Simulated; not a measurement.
Results of a calculation; reference values are marked as such.
Question: Neutral roentgenium, [Rn] 5f14 6d10 7s1. Code: a radial shooting solver on a logarithmic mesh with Libxc functionals. Model: non-relativistic Kohn-Sham, PBE, spin-polarised, spherical densities, point nucleus. Every spin shell is full or empty, so the densities are truly spherical. Functionals are evaluated on that one density, not self-consistently. Rank these exchange functionals by their error against the exact value of the orbitals, and give that value: LDA, B88, PBEsol, WC, SOGGA, B86b, G96, EV93, APBE, TPSS.

Answer: Exact: -586.915 hartree. From best to worst, with 100 (|E| - |E exact|)/|E exact| (equal figures are ties): B88 +0.02, B86b -0.05, APBE +0.15, G96 +0.45, TPSS -0.52, WC -0.56, EV93 -0.61, PBEsol -1.60, SOGGA -1.60, LDA -3.29.

The calculation behind this needed 0.55 s (wall time) on one thread (processor not recorded).
